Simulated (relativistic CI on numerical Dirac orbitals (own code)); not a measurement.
# Sensitivity of the levels of Ac68+ to α and to the nuclear radius

These numbers are calculated, not measured: Dirac-Coulomb-Breit CI, orbitals from a KLI potential per configuration, derivatives by finite differences, unscaled Slater integrals, QED left out (own radial code, finite nucleus).

CI space (outside the closed core [Ne]): 3s²3p⁶3d³, 3s²3p⁵3d⁴, 3s3p⁶3d⁴, 3p⁶3d⁵, 3s²3p⁶3d²4s, 3s²3p⁶3d²4p, 3s²3p⁶3d²4d, 3s²3p⁵3d³4s. Levels of other configurations are missing.

With x = (α/α₀)² − 1 an excitation energy changes as ω = ω₀ + qx; K = 2q/ω₀ is the relative enhancement. Terms are leading LS components, so labels can repeat. The field-shift factor is F = δν/δ⟨r²⟩ for the transition from the lowest level.

Lowest level 3s²3p⁶3d³ ²D3/2.

```
           Level  ω₀ (cm⁻¹)   q (cm⁻¹)      K  F (GHz/fm²)
 3s²3p⁶3d³ ⁴F5/2    1326050   1.46e+06    2.2         84.2
 3s²3p⁶3d³ ⁴P3/2    1389305  1.459e+06    2.1         84.1
 3s²3p⁶3d³ ²H9/2    1417639  1.433e+06   2.02         85.3
 3s²3p⁶3d³ ²G7/2    1429726   1.45e+06   2.03         84.7
 3s²3p⁶3d³ ⁴P1/2    1446536  1.457e+06   2.01         83.3
 3s²3p⁶3d³ ²D5/2    1707348  1.483e+06   1.74         87.4
 3s²3p⁶3d³ ⁴F7/2    2738460  2.914e+06   2.13          169
 3s²3p⁶3d³ ⁴F9/2    2786293  2.907e+06   2.09          170
 3s²3p⁶3d³ ⁴P3/2    2850156  2.929e+06   2.06          168
3s²3p⁶3d³ ²H11/2    2877413  2.892e+06   2.01          172
 3s²3p⁶3d³ ²P1/2    2881000  2.926e+06   2.03          168
 3s²3p⁶3d³ ⁴P5/2    2886164  2.915e+06   2.02          166
 3s²3p⁶3d³ ²F7/2    2982450  2.907e+06   1.95          169
3s²3p⁵3d⁴ ⁴D°3/2    2986783     276200  0.185         85.3
 3s²3p⁶3d³ ²F5/2    2993481  2.932e+06   1.96          169
 3s²3p⁶3d³ ²D3/2    3218532  2.944e+06   1.83          173
 3s²3p⁶3d³ ²G9/2    4206051  4.376e+06   2.08          254
3s²3p⁵3d⁴ ⁴D°5/2    4245891  1.731e+06  0.815          169
3s²3p⁵3d⁴ ⁴P°1/2    4327001   1.73e+06    0.8          165
3s²3p⁵3d⁴ ²D°3/2    4336476  1.722e+06  0.794          169
3s²3p⁵3d⁴ ⁴F°9/2    4349710  1.706e+06  0.785          170
3s²3p⁵3d⁴ ²F°7/2    4355878  1.718e+06  0.789          170
 3s²3p⁶3d³ ²P3/2    4357305   4.39e+06   2.01          253
```

At this charge energies of transitions that change n are usually good to better than 1 %, and those within a shell (Δn = 0) to a few per cent.
